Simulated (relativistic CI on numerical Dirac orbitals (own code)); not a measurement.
## Sensitivity of the levels of Pu⁵⁺ to α

Calculated at this level of theory: Dirac-Coulomb-Breit CI, separate exchange-only KLI orbitals for each configuration, valence Slater integrals scaled by 0.85, P86 correlation energy added to each configuration, derivatives by finite differences, QED left out (own radial code, finite nucleus).

Configuration list (outside the closed core [Rn]): 5f3, 5f2 6d, 5f 6d2, 5f2 7s, 5f2 7p, 5f2 7d, 5f 6f2, 5f 6d 7s. Levels of other configurations are missing.

With x = (α/α₀)² − 1 an excitation energy changes as ω = ω₀ + qx; K = 2q/ω₀ is the relative enhancement. Terms are leading LS components, so labels can repeat.

Lowest level 5f3 4I°_9/2.

```tsv
Level	ω₀ (cm⁻¹)	q (cm⁻¹)
5f3 4I°_11/2	6846.4	5999
5f3 4F°_3/2	12000.6	-679
5f3 4I°_13/2	12716.0	9655
5f3 2H°_9/2	14941.6	3840
5f3 4F°_5/2	16573.3	3011
5f3 4I°_15/2	17797.1	11780
5f3 4S°_3/2	18223.1	4825
5f3 4F°_7/2	18651.5	4962
5f3 4G°_5/2	19243.3	2116
5f3 4G°_7/2	22416.7	5698
5f3 4F°_9/2	23867.8	10200
5f3 2K°_13/2	24301.8	7176
5f3 2H°_11/2	24472.8	9432
```

At this charge configurations can still be misplaced by up to about 7 % of their energy. Levels and lines within the n = 5 or 6 shells can be off by up to 10 % or somewhat more, and those that change n by about 2 %, since core polarisation is missing.

Task: Which transition from the lowest level has the largest |K|?

Result: 5f3 4I°_11/2 at 6846.4 cm⁻¹, K = 1.75.
